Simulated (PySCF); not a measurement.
**`C=C/C(C)=N/N=C`, C$_{5}$H$_{8}$N$_{2}$**

Geometry:
| atom | x (Å) | y (Å) | z (Å) |
| --- | --- | --- | --- |
| C1 | -2.668 | 0.094 | -0.375 |
| C2 | -1.603 | 0.618 | 0.224 |
| C3 | -0.266 | 0.059 | 0.197 |
| C4 | -0.008 | -1.261 | -0.477 |
| N5 | 0.651 | 0.752 | 0.752 |
| N6 | 1.861 | 0.483 | 1.044 |
| C7 | 2.943 | 0.821 | 0.491 |
| H8 | -3.632 | 0.569 | -0.319 |
| H9 | -2.622 | -0.820 | -0.943 |
| H10 | -1.689 | 1.542 | 0.779 |
| H11 | -0.196 | -1.181 | -1.547 |
| H12 | 1.025 | -1.565 | -0.321 |
| H13 | -0.666 | -2.027 | -0.070 |
| H14 | 3.858 | 0.613 | 1.020 |
| H15 | 3.008 | 1.311 | -0.478 |

Theory: PySCF 2.14.0, GIAO PBE0/pcSseg-1 magnetisability, rotational g tensor and spin-rotation constants, non-relativistic, gas phase. Geometry: GFN2-xTB.

Question: How diamagnetic is it, and how anisotropic?

Answer: Isotropic -900 × 10⁻³⁰ J/T², or -54.2 × 10⁻⁶ cm³/mol; principal values -1080, -888, -734 × 10⁻³⁰ J/T², anisotropy 301 × 10⁻³⁰ J/T² (root of half the summed squared differences of the principal values). The susceptibility is in cgs units.

Question: Split it along the inertial axes a, b, c into diamagnetic and paramagnetic parts about the centre of mass, with the quadrupole moment.

Answer: 
```csv
axis,χ (10⁻⁶ cm³/mol),diamagnetic (10⁻⁶ cm³/mol),paramagnetic (10⁻⁶ cm³/mol),summed x² of all electrons (Å²),quadrupole Θ (D Å)
a,-44.3,-259.6,215.3,202.0,+6.75
b,-53.6,-922.7,869.1,45.7,-1.59
c,-64.8,-1051.2,986.4,15.4,-5.16
```
Anisotropies 2χaa − χbb − χcc = +29.9 and 2χbb − χaa − χcc = +1.8 × 10⁻⁶ cm³/mol. Θ is traceless in Buckingham's convention.

Question: And the rotational g tensor?

Answer: 
```
axis  rotational constant (GHz)        g  nuclear part  electronic part
   a                     7.6010  -0.1161        0.6528          -0.7689
   b                     1.4547  -0.0125        0.5814          -0.5939
   c                     1.2729  -0.0030        0.5869          -0.5899
```
Asymmetric top; isotopes 12C, 1H, 14N; no vibrational averaging.

Time and hardware: the PySCF run behind this (15 atoms in its input) took 22 s of wall time on one thread of Arm Neoverse V1, with a peak memory of 0.72 GiB. The host was shared with other jobs, which can slow a run.
